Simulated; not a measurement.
Results of a calculation; reference values are marked as such.
Valence configurations of U I (all share [Rn]). Code: a radial shooting solver on a logarithmic mesh with Libxc functionals. Model: scalar-relativistic Kohn-Sham, PBE, spin-polarised, spherical densities, point nucleus; open shells are filled with parallel spins first (spin-orbit coupling, left out, can overturn this in heavy ions). Energies are relative to 5f3 6d1 7s2; eigenvalues in eV for spin up.

valence          E (eV)  moment (Bohr magnetons)   e(5f)   e(6d)   e(7p)   e(7s)
5f4 7s2          -0.441                        4  -1.380       -       -  -3.947
5f3 6d1 7s2       0.000                        4  -3.974  -2.681       -  -4.472
5f4.5 7s1.5       0.809                        5  -0.227       -       -  -3.803
5f3 7s2 7p1       1.753                        4  -6.361       -  -2.178  -5.717
5f3 6d1 7s1 7p1   2.251                        6  -5.231  -3.849  -2.043  -5.536
5f4 6d1 7p1       3.778                        6  -2.009  -2.609  -1.761       -
5f2 6d1 7s2 7p1   4.924                        4  -9.440  -5.283  -2.303  -6.226
5f5 7p1           4.933                        6  -0.525       -  -1.743       -
5f3 6d1 7p2       5.780                        6  -6.478  -4.722  -2.619       -
5f3 7p3           8.189                        6  -8.670       -  -3.323       -

NIST lists [Rn] 5f3 6d1 7s2 as the ground configuration; this level of theory puts 5f4 7s2 lower, by 0.441 eV. The energies are those of spherical high-spin densities, not of single terms.

Cost: 10 timed runs behind this took 0.29 to 0.47 s of wall time each (median 0.3 s), on one thread (processor not recorded).
